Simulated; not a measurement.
Task: Species: Pa XXIV. Configuration: [Kr] 4d10 4f14 5s2 5p5 7s1 (not the ground configuration). All-electron calculation, Dirac Kohn-Sham, PBE, spin-unpolarised, spherical densities, finite nucleus; open shells are shared between the two j in proportion to 2j + 1; Fermi nuclear charge, rms radius 5.6995 fm. Program: a radial shooting solver on a logarithmic mesh with Libxc functionals. Some entries of the table are withheld. Estimate them.

orbital,occ.,eigenvalue (hartree),<r> (bohr)
1s1/2,2,-4160.306,0.01388
2s1/2,2,-791.0096,0.05749
2p1/2,2,-763.9986,0.04660
2p3/2,4,-630.7403,0.05668
3s1/2,2,-214.2550,0.1495
3p1/2,2,-201.8327,(1)
3p3/2,4,-171.1613,(2)
3d3/2,4,(3),(4)
3d5/2,6,(5),(6)
4s1/2,2,(7),0.3244
4p1/2,2,-63.44033,0.3225
4p3/2,4,-55.39773,0.3578
4d3/2,4,-46.34960,0.3540
4d5/2,6,-44.85032,0.3644
4f5/2,6,-32.96905,0.3512
4f7/2,8,-32.57396,0.3561
5s1/2,2,-29.36817,0.6451
5p1/2,1.66667,-27.05699,0.6621
5p3/2,3.33333,-24.77452,0.7187
7s1/2,1,-10.46515,1.709

Result: 
(1) 3p1/2 <r> (bohr): 0.1405
(2) 3p3/2 <r> (bohr): 0.1586
(3) 3d3/2 eigenvalue (hartree): -151.1778
(4) 3d3/2 <r> (bohr): 0.1368
(5) 3d5/2 eigenvalue (hartree): -144.9068
(6) 3d5/2 <r> (bohr): 0.1422
(7) 4s1/2 eigenvalue (hartree): -69.06077

The calculation behind this took 0.11 s of wall time on one thread (processor not recorded).
